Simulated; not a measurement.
Input:

Input:
```yaml
crystal:
  periodic: [false, false, false]
  atoms:
    - {symbol: Mo, position_ang: [0.02119759, -0.04119140, -0.12523581]}
    - {symbol: O, position_ang: [-1.34009021, -1.01307945, 0.08900324]}
    - {symbol: O, position_ang: [-0.42953417, 1.51621963, -0.58878839]}
    - {symbol: F, position_ang: [1.47407737, -0.25500918, 1.02868722]}
basis:
  gaussian:
    orbitals: def2-TZVPD
hamiltonian:
  xc: {name: wB97X-V}
total_charge: -1
```

### Question
What final total energy does it print?

### Answer
-318.65608 Eh (wB97X-V/def2-TZVPD). The basis has 160 functions.

This state (charge -1, singlet) is run at the relaxed geometry of the species with charge 0 and multiplicity 2.
